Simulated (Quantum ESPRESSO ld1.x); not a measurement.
At+, 84 electrons, occupied as [Hg] 6p3.5 6d0.5 (fractional occupations, a model configuration).

Calculated with ld1.x of Quantum ESPRESSO 7.5: Dirac Kohn-Sham, exchange-only PBE, spin-unpolarised, spherical densities, point nucleus; open shells are shared between the two j in proportion to 2j + 1.

Energy parts (hartree):
total: -22921.88
kinetic: 27080.87
electron-nucleus: -58315.53
Hartree: 8722.91
exchange: -410.13

Orbitals (lengths in bohr, moments of r in powers of bohr):
orbital     occ.  eigenvalue (hartree)       <r^4>  small-component weight
1s1/2          2              -3519.47   2.949e-07                1.06e-01
2s1/2          2              -637.708  0.00004160                2.47e-02
2p1/2          2              -613.150  0.00002434                2.48e-02
2p3/2          4              -517.569  0.00004101                2.15e-02
3s1/2          2              -155.821    0.001494                8.35e-03
3p1/2          2              -144.728    0.001286                8.30e-03
3p3/2          4              -123.181    0.001886                7.36e-03
3d3/2          4              -105.180    0.001222                7.25e-03
3d5/2          6              -100.650    0.001368                7.00e-03
4s1/2          2              -36.9536     0.03193                2.92e-03
4p1/2          2              -32.0920     0.03332                2.82e-03
4p3/2          4              -26.7103     0.04777                2.46e-03
4d3/2          4              -18.8479     0.05339                2.26e-03
4d5/2          6              -17.8448     0.05928                2.17e-03
4f5/2          6              -7.59848     0.07894                1.81e-03
4f7/2          8              -7.35985     0.08339                1.78e-03
5s1/2          2              -7.17859      0.6925                8.36e-04
5p1/2          2              -5.44331      0.8971                7.47e-04
5p3/2          4              -4.34643       1.333                6.30e-04
5d3/2          4              -1.88434       3.107                4.42e-04
5d5/2          6              -1.74014       3.564                4.16e-04
6s1/2          2              -1.03726       25.23                1.58e-04
6p1/2    1.16667              -0.63602       52.12                1.12e-04
6p3/2    2.33333              -0.50971       86.58                8.64e-05
6d3/2        0.2              -0.15170        1200                2.26e-05
6d5/2        0.3              -0.14671        1359                2.10e-05

The highest occupied level is 6d5/2 at -3.992 eV. Summed over all electrons, <r^2> = 73.92 bohr^2, which gives a Langevin (diamagnetic) susceptibility term of -58.5 x 10^-6 cm^3/mol.

Run time: the run behind this needed 0.89 s of wall time on one thread of Intel Xeon at 2.6 GHz. The host was shared, so the time is rough.
